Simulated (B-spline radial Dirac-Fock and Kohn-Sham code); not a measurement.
Photoelectron lines of Rb⁷⁺ at 5000 eV

System: rubidium as Rb⁷⁺, [Ar] 3d10 4s2.

Level of theory: Dirac-Hartree-Slater photoionisation with all multipoles and Dirac-Fock thresholds; an atomic code on a B-spline grid. The asymmetry parameter β is from the dipole term alone. Kinetic energies are from the vacuum level.

The last column is dσ/dΩ = σ/(4π) · [1 − (β/2) P₂(cos θ)] at θ = 90° from the beam of unpolarised light.

```csv
subshell,electrons,binding (eV),kinetic (eV),σ (kb),β,dσ/dΩ (kb/sr)
2s,2,2195.4,2804.6,13.7,2.00,1.63
2p1/2,2,1989.4,3010.6,11.1,1.37,1.19
2p3/2,4,1929.6,3070.4,?,?,?
3s,2,445.7,4554.3,2.35,2.00,0.281
3p1/2,2,370.5,4629.5,1.48,1.31,0.156
3p3/2,4,361.2,4638.8,2.71,1.34,0.288
3d3/2,4,231.1,4768.9,0.324,0.73,0.0305
3d5/2,6,229.6,4770.4,0.462,0.71,0.0433
4s,2,130.5,4869.5,0.426,2.00,0.0508
```

Task: What are σ and β for 2p3/2?

Result: σ = 20.4 kb, the largest of all subshells and 39 % of the total, and β = 1.40, which gives dσ/dΩ = 2.19 kb/sr.

Run: 1.6 s of CPU time on 1 thread of Intel(R) Xeon(R) 6975P-C (shared host), peak memory 0.39 GiB.

Values without a named source are computed, but for edge energies of neutral atoms, which are taken from tables.
